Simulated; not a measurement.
A set of 12 reactions (ligand exchange), with CCSD(T)/CBS values in kJ/mol:

```json
{"reaction": "`[AlH2][O]CS[SiH3]` + `NC(O)(O)F` → `NC(O)(F)O[SiH3]` + `[AlH2][O]CS`", "ΔE": "-24.2"}
{"reaction": "`[OH][GeH]([SiH3])[SiH3]` + `N[SiH2][SiH2]Cl` → `[SiH3]N[SiH2][SiH2]Cl` + `[OH][GeH2][SiH3]`", "ΔE": "-34.6"}
{"reaction": "`O[SiH](O)Br` + `CN[SiH2]F` → `CN([SiH2]F)[SiH](O)O` + HBr", "ΔE": "33.7"}
{"reaction": "`FB1N[SiH2]1` + `O[SiH3]` → `[SiH3]OB1N[SiH2]1` + H–F", "ΔE": "0.5"}
{"reaction": "`C#CC(=C)[SiH3]` + `C=C(N)Br` → `C=C(Br)N[SiH3]` + `C#CC=C`", "ΔE": "-49.8"}
{"reaction": "`C[Si](O)(F)[SiH3]` + HCl → `C[Si](O)([SiH3])Cl` + H–F", "ΔE": "37.3"}
{"reaction": "`F[SiH2]P` + H₂Se → `P[SiH2][SeH]` + H–F", "ΔE": "59.6"}
{"reaction": "`BC[SiH2][NH][AlH2]` + `O[SiH3]` → `[AlH2][NH][SiH2]O[SiH3]` + `BC`", "ΔE": "-108.4"}
{"reaction": "`CN[SiH](C)O` + HBr → `C[SiH](O)Br` + CH₃NH₂", "ΔE": "-41.8"}
{"reaction": "`[OH][InH][F]` + H₂S → `[OH][InH][SH]` + H–F", "ΔE": "-34.0"}
{"reaction": "`[SiH3]C(Cl)Br` + `CNB[SiH3]` → `CN([SiH3])B[SiH3]` + `ClCBr`", "ΔE": "-33.8"}
{"reaction": "`[CH3][GeH]([SiH3])[Cl]` + H₂S → `[CH3][GeH]([SiH3])[SH]` + HCl", "ΔE": "28.9"}
```

Gas-phase electronic energies from the program, PBE0-D4/def2-TZVP geometries. CCSD(T)/CBS is the MP2 limit (def2-TZVPP, def2-QZVPP) plus CCSD(T) − MP2 in def2-TZVPP, frozen cores. This one scheme is used for every species. Functionals use def2-TZVPP. def2 core potentials past Kr. For Br, Ge, In, Se outer-core shells are correlated without core-valence functions, which leaves a few kJ/mol of doubt a bond. Scalar relativity is left out up to krypton. Each species was taken in one conformer, which may not be the lowest. Close contacts that the SMILES don't draw, and that count in the energies: S···Al 2.50 Å in `[AlH2][O]CS[SiH3]`; S···Al 2.54 Å in `[AlH2][O]CS`.

Problem. Give the mean, mean absolute and largest difference (level minus CCSD(T)/CBS, kJ/mol) for: PBE-D4, r2SCAN-D4, PBE0-D4, ωB97X-V, ωB97M-V, B2PLYP, PBE, r2SCAN, PBE0, MP2/def2-TZVPP, CCSD/def2-TZVPP, HF/def2-QZVPP, HF/CBS(def2), CCSD/CBS(def2). (An estimate is asked.)

Solution. The program gave:
```csv
level,mean,mean absolute,largest
PBE-D4,4.8,7.5,15.4
r2SCAN-D4,3.6,3.8,8.4
PBE0-D4,2.2,5.4,10.7
ωB97X-V,3.1,3.8,10.5
ωB97M-V,2.3,3.1,8.5
B2PLYP,3.2,5.1,13.1
PBE,7.3,8.3,18.9
r2SCAN,4.3,4.7,10.1
PBE0,4.5,5.8,12.6
MP2/def2-TZVPP,-1.8,2.2,-6.6
CCSD/def2-TZVPP,0.6,4.0,9.0
HF/def2-QZVPP,1.9,15.1,30.6
HF/CBS(def2),1.9,15.2,30.9
CCSD/CBS(def2),0.3,2.1,4.0
```

The largest T1 diagnostic in the set is 0.017, for `[OH][InH][F]` (customary mark 0.02).

CCSD(T)/CBS is a level of theory with its own doubt, and the functionals carry their triple-zeta basis error, so these figures describe this set and don't rank the functionals.

Wall times of runs on species here (2 to 15 atoms): PBE-D4/def2-TZVPP single point (41 runs), 0.2 to 9.5 s each on 2 to 4 threads, plus one NVIDIA H100 GPU for one of the runs; CCSD(T)/def2-QZVPP single point (8 runs), 0.75 to 10 s each on 2 threads, plus one NVIDIA H100 GPU for 3 of the runs; PBE0-D4/def2-TZVP relaxation (41 runs), 0.6 s to 2.7 min each on 2 to 4 threads, plus one NVIDIA H100 GPU for one of the runs; PBE0-D4/def2-TZVP vibrational analysis (29 runs), 1.2 s to 4 min each on 2 to 4 threads. They ran on various AMD EPYC, Arm Neoverse and Intel Xeon processors (where recorded). Some hosts and some GPUs were shared, so the times are rough. The program was a development build.
